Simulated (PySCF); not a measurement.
Species: C4H8GeO.
SMILES: `C=[C]1CO[CH2][GeH2]1`

The closed-shell ground state was solved at several levels (PySCF, density fitting, gas phase). The structure is a single GFN2-xTB conformer in the gas phase; no vibrational or solvent corrections. The calculation is non-relativistic and has no spin–orbit coupling, an omission that weighs most on germanium.

| level | basis functions | total energy (Eh) | HOMO (eV) | LUMO (eV) | gap (eV) | dipole (D) |
| --- | --- | --- | --- | --- | --- | --- |
| wB97X-D/def2-SVPD | 205 | -2308.9787 | -8.96 | 1.46 | 10.42 | 1.17 |
| PBE0/pcSseg-1 | 166 | -2308.6310 | -7.05 | -0.29 | 6.76 | 1.14 |

**Question.** What might B3LYP/pcJ-1 (pcSseg-1 on Ge) (256 basis functions) give for the same quantities?

**Answer.** Total energy -2309.2570 Eh, HOMO -6.81 eV, LUMO -0.48 eV, gap 6.33 eV, dipole 1.09 D.

**Question.** Over all these levels, which gives the widest orbital gap and which the narrowest?

**Answer.** wB97X-D/def2-SVPD (range-separated hybrid) has the widest, 10.42 eV, and B3LYP/pcJ-1 (pcSseg-1 on Ge) (global hybrid, 20 % exact exchange) the narrowest, 6.33 eV. Functional and basis both differ between the two, so the spread mixes both effects.

**Question.** How far do the dipole and the HOMO energy spread over the levels?

**Answer.** The dipole runs from 1.09 to 1.17 D (mean 1.13 D) and the HOMO from -8.96 to -6.81 eV.

wB97X-D is run here without its empirical dispersion term; that term would change no orbital, density or response property at a fixed geometry.

Run times: 3 timed runs behind this (inputs of 14 atoms) needed 39 to 95 s of wall time each, on one thread of Arm Neoverse N1. Among them: PBE0/pcSseg-1 NMR shielding, 39 s; TDDFT wB97X-D/def2-SVPD, 73 s. The times give a sense of scale, and aren't a controlled comparison. The hosts were shared with other jobs, which can slow a run.
